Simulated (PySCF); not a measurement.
B(H)3(CO) cation (CH3BO), SMILES B.[C-]#[O+] (of its parts, which are bonded in the computed structure), charge +1, multiplicity 2. Atoms are numbered in the order given.

```xyz
6

B     -1.3267    -0.1102     0.0000
H     -1.7669    -0.2613    -1.1194
H     -2.1071     0.9001     0.0000
H     -1.7669    -0.2613     1.1194
O      1.3526     0.0225     0.0000
C      0.2423    -0.0011     0.0000
```
Charge +1, spin multiplicity 2.

Coordinates come from a ωB97X-D3(BJ)/def2-TZVP optimisation. A frequency run showed that this geometry is not a minimum. The spin state was assumed, not searched. The isomer is the one that the SMILES or the coordinates give; other isomers of the formula were not compared.

The numbers are results of B3LYP/pcH-1 (PySCF), not measurements.

Unrestricted Kohn–Sham, ⟨S²⟩ = 0.755. Hyperfine tensors hold the contact and dipolar terms, without spin-orbit corrections.

Computed hyperfine couplings:
| nucleus | A(iso) (MHz) | A(iso) (G) | dipolar principal values (MHz) |
|---|---|---|---|
| 11B no. 1 | 59.9 | 21.4 | -31.9, -30.3, 62.2 |
| 1H no. 2 | 192.6 | 68.7 | -19.5, -10.2, 29.7 |
| 1H no. 3 | 712.1 | 254.1 | -16.8, -13.7, 30.4 |
| 1H no. 4 | 192.6 | 68.7 | -19.5, -10.2, 29.7 |
| 17O no. 5 | -3.8 | -1.4 | -20.6, 10.0, 10.7 |
| 13C no. 6 | 4.5 | 1.6 | -5.7, -3.5, 9.2 |

**Question.** And the g tensor (effective nuclear charges for spin-orbit coupling, GIAO)? (The exact figures need the calculation; the answer reports its results.)

**Answer.** principal values 2.0023, 2.0024, 2.0033; isotropic 2.0027.
